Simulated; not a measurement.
Program: an electronic-structure code.

input.yaml

```yaml
crystal:
  periodic: [false, false, false]
  atoms:
    - { symbol: Al, position_ang: [-0.09247, -0.128681, 0.021551] }
    - { symbol: O, position_ang: [0.081612, -0.455758, 1.620109] }
    - { symbol: Si, position_ang: [-1.339583, -0.610037, 2.537297] }
    - { symbol: H, position_ang: [-1.765571, -2.104431, 2.444338] }
    - { symbol: H, position_ang: [-0.965251, -0.686918, 3.943177] }
    - { symbol: H, position_ang: [-2.416912, 0.232312, 2.163592] }
    - { symbol: F, position_ang: [1.381879, -0.025737, -0.753323] }
    - { symbol: "N", position_ang: [-1.647409, 0.311758, -0.486569] }
    - { symbol: H, position_ang: [-2.210394, 0.488973, 0.328823] }
    - { symbol: H, position_ang: [-1.81535, 0.587565, -1.459115] }
basis:
  gaussian: { orbitals: STO-3G }
hamiltonian:
  xc: pbe
  dispersion: d4
md:
  timestep: 0.5
  n_steps: 25
  ensemble: nvt_langevin
  temperature: 500.0
  initial_velocities: maxwell_boltzmann
  seed: 152705
  friction: 0.01
  masses: [{ species: Al, mass: 0.0 }]
```

Run as:

```bash
$ dft run input.yaml --threads 1 --pin off --max-ram 2048MiB --backend cpu --events-out ev --progress --plain --runs-dir out
```

Question: Does this input run?

Answer: The input was rejected before any iteration.

```
Error: invalid value for `md.masses[].mass`: must be finite and > 0; got 0 u
```

The PBE-D4/STO-3G dynamics run behind this (10 atoms in its input) lasted 0.04 s of wall time on one thread of Arm Neoverse V2. The host was shared, so the time is rough. The program was a development build.
